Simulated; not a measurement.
A structure relaxed at PBE0-D4/def2-TZVP, charge 0, multiplicity 1:

```
atom   x (Å)   y (Å)   z (Å)
  C1  -0.966  -0.514  -2.272
  C2  -0.142  -0.454  -1.077
  C3   0.553  -0.419  -0.097
  O4   1.314  -0.393   0.951
 Ge5   0.787   0.665   2.331
  H6  -1.188  -1.549  -2.549
  H7  -1.921  -0.003  -2.120
  H8  -0.470  -0.042  -3.124
  H9  -0.584   0.157   2.791
 H10   1.892   0.451   3.367
 H11   0.724   2.101   1.799
```

**Question.** Give its formula and SMILES.

**Answer.** C3H6GeO, `CC#C[O][GeH3]`.

**Question.** Summarise the bond lengths by kind.

**Answer.** 2 × C–C 1.202 to 1.453 Å; 3 × C–H 1.093 Å; 1 × C–O 1.296 Å; 1 × Ge–O 1.817 Å; 3 × Ge–H 1.529 to 1.533 Å.

Results of the Gaussian-basis code of the program.

Wall-clock time of a run on this molecule (11 atoms): PBE0-D4/def2-TZVP relaxation, 26 s. It ran on 4 threads of Arm Neoverse V1. The host was shared, and the program was a development build.
